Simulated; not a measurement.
A structure relaxed at PBE0-D4/def2-TZVP, charge 0, multiplicity 1:

Cartesian coordinates in Å:
```
C 0.564 -0.520 0.048
B -0.604 0.500 0.020
Cl -1.778 0.611 1.306
Br -0.793 1.700 -1.464
H 0.550 -1.164 0.928
H 0.541 -1.142 -0.852
H 1.519 0.014 0.014
```

(1) Give its formula and SMILES.

(2) Point group (tolerance 0.08 Å, 0.16 Å for H)?

(3) Summarise the bond lengths by kind.

Answers

(1) CH3BBrCl, `CB(Cl)Br`.

(2) Cs.

(3) 1 × B–C 1.551 Å; 3 × C–H 1.090 to 1.095 Å; 1 × B–Cl 1.745 Å; 1 × B–Br 1.918 Å.

All numbers were calculated with an electronic-structure code.

Wall times of runs on this molecule (7 atoms): PBE0-D4/def2-TZVP relaxation, 39 s; PBE0-D4/def2-TZVP vibrational analysis, 3.1 min. They ran on 2 threads (processor not recorded). The program was a development build.
